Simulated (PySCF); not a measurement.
## Basis-set dependence of population analyses: `O[SiH2]c1ncon1`

Compound: C₂H₄N₂O₂Si.
Atom-mapped SMILES: `[OH:1][SiH2:2][c:3]1[n:4][cH:5][o:6][n:7]1` (hydrogens: H8 on O1; H9, H10 on Si2; H11 on C5)

PBE0 throughout (PySCF), one geometry, spherical d and f functions. Isolated species at its PBE0-D3(BJ)/def2-SVP geometry (one conformer only). The first 7 of 10 kinds of atom are listed.

Mulliken charges (e):

```
        basis  functions      O1     Si2      C3      N4      C5      O6      N7
       STO-3G         43  -0.439  +0.754  -0.063  -0.256  +0.099  -0.062  -0.149
        6-31G         75  -0.803  +0.986  -0.069  -0.370  +0.250  -0.369  -0.093
     pcSseg-0         75  -0.850  +1.216  -0.083  -0.595  +0.408  -0.458  -0.182
       6-31G*        110  -0.745  +0.701  +0.110  -0.406  +0.261  -0.309  -0.143
      cc-pVDZ        122  -0.359  +0.553  -0.017  -0.254  +0.224  -0.127  -0.135
     def2-SVP        122  -0.414  +0.701  -0.128  -0.229  +0.224  -0.185  -0.075
  aug-cc-pVDZ        201  -0.732  +0.081  +0.197  -0.466  +0.901  -0.501  -0.085
6-311+G(2d,p)        221  -0.646  +0.867  -0.209  -0.308  +0.251  +0.024  -0.346
    def2-TZVP        247  -0.531  +0.473  +0.021  -0.276  +0.116  -0.086  -0.175
      cc-pVTZ        270  -0.369  +0.466  -0.042  -0.228  +0.096  -0.089  -0.101
     IGLO-III        294  -0.653  +1.052  +0.059  -0.426  +0.303  -0.121  -0.282
     pcSseg-2        315  -0.529  +0.839  +0.018  -0.342  +0.329  -0.207  -0.146
```

IAO charges (e):

| basis | functions | O1 | Si2 | C3 | N4 | C5 | O6 | N7 |
| --- | --- | --- | --- | --- | --- | --- | --- | --- |
| STO-3G | 43 | -0.583 | +0.910 | -0.176 | -0.226 | +0.042 | -0.038 | -0.109 |
| 6-31G | 75 | -0.751 | +0.889 | -0.104 | -0.286 | +0.133 | -0.137 | -0.138 |
| pcSseg-0 | 75 | -0.732 | +0.905 | -0.115 | -0.296 | +0.154 | -0.140 | -0.138 |
| 6-31G* | 110 | -0.779 | +1.011 | -0.089 | -0.322 | +0.183 | -0.148 | -0.147 |
| cc-pVDZ | 122 | -0.776 | +0.997 | -0.085 | -0.319 | +0.177 | -0.145 | -0.143 |
| def2-SVP | 122 | -0.773 | +1.012 | -0.089 | -0.317 | +0.182 | -0.144 | -0.145 |
| aug-cc-pVDZ | 201 | -0.798 | +1.006 | -0.078 | -0.330 | +0.184 | -0.150 | -0.150 |
| 6-311+G(2d,p) | 221 | -0.807 | +1.040 | -0.086 | -0.331 | +0.186 | -0.151 | -0.151 |
| def2-TZVP | 247 | -0.807 | +1.050 | -0.089 | -0.330 | +0.188 | -0.152 | -0.149 |
| cc-pVTZ | 270 | -0.803 | +1.035 | -0.086 | -0.329 | +0.186 | -0.150 | -0.148 |
| IGLO-III | 294 | -0.810 | +1.048 | -0.087 | -0.331 | +0.186 | -0.152 | -0.150 |
| pcSseg-2 | 315 | -0.808 | +1.048 | -0.089 | -0.331 | +0.188 | -0.151 | -0.149 |

**Question.** Which scheme is steadiest as the basis changes?

**Answer.** Largest range over the bases for any column: IAO 0.23 e, Mulliken 1.13 e. IAO charges move least and Mulliken charges most, counted in e. Without the minimal STO-3G basis the ranges are IAO 0.16, Mulliken 1.13 e.

**Question.** How much do the charges still move between the two largest bases, IGLO-III and pcSseg-2?

**Answer.** At most, over all atoms: Mulliken 0.213 e, IAO 0.002 e.

**Question.** What do the same runs give for the total energy, the frontier levels and the dipole moment?

**Answer.** 
```csv
basis,energy (Eh),HOMO (eV),LUMO (eV),μ (D)
STO-3G,-619.7660,-4.50,1.88,1.27
6-31G,-627.3430,-8.58,-1.40,2.78
pcSseg-0,-626.3587,-8.59,-1.65,2.57
6-31G*,-627.5345,-8.62,-0.92,2.23
cc-pVDZ,-627.5807,-8.59,-0.94,2.06
def2-SVP,-627.2139,-8.68,-1.13,2.13
aug-cc-pVDZ,-627.6110,-8.80,-1.23,2.10
"6-311+G(2d,p)",-627.6789,-8.85,-1.27,2.16
def2-TZVP,-627.7130,-8.81,-1.20,2.13
cc-pVTZ,-627.6998,-8.76,-1.13,2.08
IGLO-III,-627.7167,-8.83,-1.24,2.09
pcSseg-2,-627.7178,-8.86,-1.26,2.18
```

The dipole is fixed by the density alone, so its range of 1.51 D shows that the density itself changes with the basis, not only its division among atoms.

Cost: 12 timed runs behind this (inputs of 11 atoms) took 6.6 to 65 s of wall time each (median 22 s), on one thread of Arm Neoverse V1 or Intel Xeon Platinum 8175M. Of these: PBE0/pcSseg-0 NMR shielding, 6.6 s; PBE0/6-31G* NMR shielding, 11 s; PBE0/def2-SVP NMR shielding, 14 s; PBE0/6-311+G(2d,p) NMR shielding, 34 s; PBE0/IGLO-III NMR shielding, 47 s; PBE0/pcSseg-2 NMR shielding, 65 s. The times give a sense of scale, and aren't a controlled comparison. The hosts were shared, so the times are rough.
